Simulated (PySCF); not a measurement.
Here is a job for PySCF.
```python
from pyscf import gto, scf, solvent

mol = gto.Mole()
mol.atom = '''
    C    -0.073882    1.119810    0.010353
    S    -0.041344   -0.650098   -0.006703
    H     1.309198   -0.804870    0.002888
    H    -1.108580    1.459369    0.005168
    H     0.444890    1.505535    0.894568
    H     0.459297    1.522683   -0.857495
'''
mol.basis = 'def2-svp'
mol.charge = 1
mol.spin = 1
mol.verbose = 3
mol.build()

mf = scf.UHF(mol)
mf = mf.PCM()
mf.with_solvent.method = 'IEF-PCM'
mf.with_solvent.eps = 7.4257
mf.with_solvent.r_probe = 0.5
mf.kernel()
```

Task: Estimate the nuclear repulsion energy that HF/def2-SVP, IEF-PCM(tetrahydrofuran) (PySCF) returns for this input.

Result: 57.1107 Eh

Task: Give the total energy at the level HF/def2-SVP, IEF-PCM(tetrahydrofuran).

Result: -437.336218 Ha

Task: What is the computed Mulliken (on the basis functions themselves) charges in atom order (HF/def2-SVP, IEF-PCM(tetrahydrofuran))?

Result: C1 -0.22, S2 0.50, H3 0.20, H4 0.17, H5 0.17, H6 0.17

Task: Give the HOMO energy at the level HF/def2-SVP, IEF-PCM(tetrahydrofuran).

Result: -15.64 eV

Task: Estimate the <S^2> that HF/def2-SVP, IEF-PCM(tetrahydrofuran) returns for this input.

Result: 0.762

These values belong to the state on which the SCF converged, which isn't shown to be the lowest.
